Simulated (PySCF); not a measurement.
Geometry (Å), X unknown:
```tsv
atom	x	y	z
X1	0.14	-0.03	-2.20
N2	0.08	0.07	-0.17
C3	1.02	0.37	0.72
C4	0.50	0.29	2.02
C5	-0.82	-0.08	1.85
N6	-1.03	-0.20	0.52
H7	2.02	0.63	0.38
H8	1.01	0.48	2.95
H9	-1.62	-0.27	2.56
H10	-1.87	-0.46	0.03
O11	0.16	-0.02	-4.15
H12	0.53	-0.86	-4.45
```

Total charge 0, multiplicity 1, PBE0-D3(BJ)/def2-SVP geometry.

GIAO shieldings of the other atoms, PBE0, x2c-TZVPall-2c with free s on X and pcSseg-1 elsewhere, two-component X2C with screened spin–orbit coupling, gas phase (PySCF).

```csv
atoms,spin-free (ppm),with spin–orbit (ppm)
O11,368.1,361.3
N2,-2.0,-1.5
N6,41.6,41.4
C3,38.3,39.1
C4,72.7,71.7
C5,53.3,53.2
H7,23.49,23.34
H8,24.66,24.61
H9,23.84,23.66
H10,21.93,21.81
H12,31.60,31.66
```

The difference holds spin–orbit coupling.

Task: What is X, and roughly what is its own shielding with spin–orbit coupling?

Result: X is gold (Au); σ = 11851 ppm at X1. The compound is SMILES [OH][Au]<-[n]1ccc[nH]1, C3H5AuN2O.

Timing: of two timed runs behind this (inputs of 12 atoms), the shorter took 2 min of wall time and the longer 8.4 min, on one thread of Arm Neoverse V1. The hosts were shared with other jobs.
